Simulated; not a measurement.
Ba, 56 electrons, occupied as [Xe] 6s2 (the NIST ground configuration). Method: Dirac Kohn-Sham, PBE, spin-unpolarised, spherical densities, finite nucleus; Fermi nuclear charge, rms radius 4.8378 fm; computed with a radial shooting solver on a logarithmic mesh with Libxc functionals.

Unscreened Slater integrals over Kohn-Sham orbitals (cm^-1). Large and small components are both included. Empty in this configuration: 5d3/2.

\begin{tabular}{lr}
integral & value \\ \hline
F0(6s1/2,6s1/2) & 41313 \\
F0(6s1/2,5p3/2) & 51580 \\
G1(6s1/2,5p3/2) & 3820.4 \\
F0(6s1/2,5p1/2) & 51805 \\
G1(6s1/2,5p1/2) & 3317.4 \\
F0(6s1/2,5s1/2) & 52387 \\
G0(6s1/2,5s1/2) & 1935.2 \\
F0(6s1/2,5d3/2) & 46330 \\
G2(6s1/2,5d3/2) & 16172 \\
F0(5p3/2,5p3/2) & 101540 \\
F2(5p3/2,5p3/2) & 54632 \\
F0(5p3/2,5p1/2) & 103750 \\
G2(5p3/2,5p1/2) & 55530 \\
F0(5p3/2,5s1/2) & 109560 \\
G1(5p3/2,5s1/2) & 72175 \\
F0(5p3/2,5d3/2) & 70931 \\
F2(5p3/2,5d3/2) & 30738 \\
G1(5p3/2,5d3/2) & 34032 \\
G3(5p3/2,5d3/2) & 20732 \\
F0(5p1/2,5p1/2) & 106160 \\
F0(5p1/2,5s1/2) & 112510 \\
G1(5p1/2,5s1/2) & 76494 \\
F0(5p1/2,5d3/2) & 71627 \\
G1(5p1/2,5d3/2) & 31946 \\
F0(5s1/2,5s1/2) & 120410 \\
F0(5s1/2,5d3/2) & 73368 \\
G2(5s1/2,5d3/2) & 19575 \\
F0(5d3/2,5d3/2) & 57264 \\
F2(5d3/2,5d3/2) & 28020 \\
\end{tabular}

Cost: the run behind this needed 0.19 s of wall time on one thread of Arm Neoverse N1. The host was shared with other jobs.
